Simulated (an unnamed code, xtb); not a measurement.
One start relaxed at several levels (xtb for GFN2-xTB, else the unnamed code in def2-TZVPD; the unnamed code runs restricted): [SiBr3]−, start shape: trigonal planar.

```xyz
4

Si     0.0000     0.0000     0.0000
Br    -0.1187     1.6545    -1.5187
Br    -1.7902    -0.4917     1.2695
Br     1.9089    -1.1628     0.2492
```
Charge -1, spin multiplicity 1.

The start has about D3h symmetry, which a relaxation tends to keep; saddle points are then followed down their imaginary modes, and whether a run stops on one can hang on numerical noise. Bonds are judged by distance (1.2 times the sum of covalent radii, 1.32 for bridging hydrogen, 1.5 where pieces are held stiffly; atoms across a flat four-ring of two O, N, S or halogen bridges, and doubly bridged s-block atoms, are not joined).

```json
[
 {"level": "GFN2-xTB", "first stationary point": "saddle of order 3, 321i, 87i, 87i cm⁻¹", "lowering from it (kcal/mol)": "36.6", "final structure": "same bonds, pyramidal, angles summing to 295°", "point group": "C3v", "Br–Si bonds (Å)": "2.380", "lowest mode (cm⁻¹)": "76", "rough cost (core-s, shared machine)": "-"},
 {"level": "PBE", "first stationary point": "saddle of order 1 or more (195i, 30i, 30i cm⁻¹; values under 40i may be noise)", "lowering from it (kcal/mol)": "26.0", "final structure": "same bonds, pyramidal, angles summing to 297°", "point group": "C3v", "Br–Si bonds (Å)": "2.411", "lowest mode (cm⁻¹)": "80", "rough cost (core-s, shared machine)": "500"},
 {"level": "PBE0", "first stationary point": "saddle of order 3, 216i, 41i, 40i cm⁻¹", "lowering from it (kcal/mol)": "32.3", "final structure": "same bonds, pyramidal, angles summing to 296°", "point group": "C3v", "Br–Si bonds (Å)": "2.382", "lowest mode (cm⁻¹)": "86", "rough cost (core-s, shared machine)": "1000"}
]
```
